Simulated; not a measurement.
```yaml
crystal:
  periodic: [false, false, false]
  atoms:
    - {symbol: Zn, position_ang: [-0.614749, 3.379929, -1.096657]}
    - {symbol: Zn, position_ang: [0.091287, -2.611965, -0.457621]}
    - {symbol: Zn, position_ang: [-0.659081, 0.672580, -2.190010]}
    - {symbol: Zn, position_ang: [0.169191, 0.574145, 0.887824]}
    - {symbol: Zn, position_ang: [0.898305, -1.642052, 2.624346]}
    - {symbol: O, position_ang: [0.350161, -1.320350, 0.839259]}
    - {symbol: O, position_ang: [-0.331837, 1.586996, -0.567502]}
    - {symbol: Cl, position_ang: [-0.608007, 5.388038, -0.414216]}
    - {symbol: Cl, position_ang: [0.143392, -4.712253, -0.798249]}
    - {symbol: Cl, position_ang: [1.472114, -3.142067, 4.012089]}
    - {symbol: Cl, position_ang: [0.768007, 0.750970, 3.073976]}
    - {symbol: Cl, position_ang: [-0.562960, -1.498160, -2.565015]}
    - {symbol: Cl, position_ang: [-1.115813, 2.574199, -3.348234]}
basis:
  gaussian: {orbitals: def2-TZVP}
magnetization: {spin_polarized: true, initial_magnetization: 2}
hamiltonian: {xc: pbe0, dispersion: d4}
scf: {omitted_lower_state_checks: [starts]}
output: {orbitals: {seedname: orbitals}}
```

```sh
$ dft run in.yaml --threads 6 --pin off --events-out ev --progress --plain --max-ram 7833MiB
```

Question: Does this run fit into the memory that it is given?

Answer: No. It has 524 basis functions, and the program plans for 13 GiB where 8 GiB are given.

Time and hardware: the PBE0-D4/def2-TZVP single point behind this (13 atoms in its input) lasted 11 s of wall time on 6 threads of Intel Xeon at 2.5 GHz. The host was shared, and the program was a development build.
